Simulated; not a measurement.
`CCc1ncc[nH]1` → `[CH2]` (triplet) + `Cc1ncc[nH]1` at 400 K and 1 bar (formal loss of a carbene).

Program: an electronic-structure code. Geometries: PBE0-D4/def2-TZVP. ΔE: electronic, gas phase. CBS: MP2 limit from def2 TZ/QZ plus the TZ coupled-cluster correction, frozen cores. This one scheme is used for every species. Triplets are unrestricted, without spin–orbit coupling. One conformer a species, not always the lowest.

```
          species  CCSD(T)/CBS energy (Eh)  H − E (kJ/mol)  S (J/(mol·K))
   `CCc1ncc[nH]1`               -304.48018           369.1          385.2
`[CH2]` (triplet)                -39.09499            59.0          205.7
    `Cc1ncc[nH]1`               -265.21940           287.7          342.0
```

H − E and S are ideal-gas, rigid-rotor, harmonic terms from PBE0-D4/def2-TZVP, for one conformer and one mirror image of each species, with the whole ground term of open shells counted as degenerate. 1 Eh = 2625.50 kJ/mol, R = 8.31446 J/(mol·K).

Problem. By hand: ΔE, ΔH, ΔS and ΔG.

Solution. ΔE = (-39.09499) + (-265.21940) − (-304.48018) = 0.16579 Eh = 435.3 kJ/mol. Δ(H − E) = 59.0 + 287.7 − 369.1 = -22.4, so ΔH = 412.9 kJ/mol. ΔS = 205.7 + 342.0 − 385.2 = 162.5 J/(mol·K). ΔG = 412.9 − 400 × (162.5)/1000 = 347.9 kJ/mol.

Problem. By hand: the equilibrium constant, and the temperature at which ΔG would vanish if ΔH and ΔS stayed fixed.

Solution. log₁₀ K = −ΔG/(RT ln 10) = -45.4. ΔG = 0 at ΔH/ΔS = 2541 K, far beyond where these terms or the molecules hold.

The number of gas molecules changes by +1, which sets the sign of ΔS. A doubt of 5 kJ/mol in ΔE shifts log₁₀ K by 0.7 here. Other conformers and mirror images would add mixing entropy, several J/(mol·K) or more a flexible species. Modes under 60 cm⁻¹, often nearly free rotors, make the harmonic entropy too high. A triplet takes part, so the spin changes. These are equilibria of isolated gas molecules and say nothing of rates. Largest T1 diagnostic: 0.012 (customary marks: 0.02 for closed shells, 0.045 for open ones).

Wall-clock times of runs on species here (3 to 15 atoms): PBE0-D4/def2-TZVP relaxation (3 runs), 2.4 to 23 s each on 2 to 4 threads, plus one NVIDIA H100 GPU for one of the runs; PBE0-D4/def2-TZVP vibrational analysis (3 runs), 1.9 s to 3.7 min each on 2 to 4 threads, plus one NVIDIA H100 GPU for one of the runs. They ran on AMD EPYC 7R13 or Arm Neoverse V1. The hosts and some GPUs were shared, so the times are rough. The program was a development build.
